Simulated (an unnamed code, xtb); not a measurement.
One molecule relaxed from distorted starts at several levels (xtb for GFN2-xTB, else the unnamed code in def2-TZVP with def2 ECPs; correlated levels with the program's default frozen cores; the unnamed code runs restricted): SbCl3 (intended: SMILES [Cl][Sb]([Cl])[Cl]), every atom displaced at random, sigma 0.30 A.

```xyz
4

Sb     0.1534     0.1370     0.4901
Cl     1.0101    -1.6166     0.8493
Cl    -2.0469     0.3064     0.3619
Cl     0.8834     1.1732    -1.7014
```
Charge 0, spin multiplicity 1. The geometry shown is the GFN2-xTB start; PBE and PBE0 shared a different random displacement with the same sigma.

MP2 started from a stationary point reached with PBE/def2-TZVP with def2 ECPs. Bonds are judged by distance (1.2 times the sum of covalent radii, 1.32 for bridging hydrogen, 1.5 where pieces are held stiffly; atoms across a flat four-ring of two O, N, S or halogen bridges, and doubly bridged s-block atoms, are not joined).

| level | first stationary point | lowering from it (kcal/mol) | final structure | point group | Cl–Sb bonds (Å) | lowest mode (cm⁻¹) | rough cost (core-s, shared machine) |
|---|---|---|---|---|---|---|---|
| GFN2-xTB | minimum | 0.0 | same bonds | C3v | 2.356 | 101 | - |
| PBE | minimum | 0.0 | same bonds | C3v | 2.365 | 111 | 90 |
| PBE0 | minimum | 0.0 | same bonds | C3v | 2.335 | 120 | 200 |
| MP2 | minimum | 0.0 | same bonds | C3v | 2.322 | 125 | 300 (from a pre-relaxed start) |
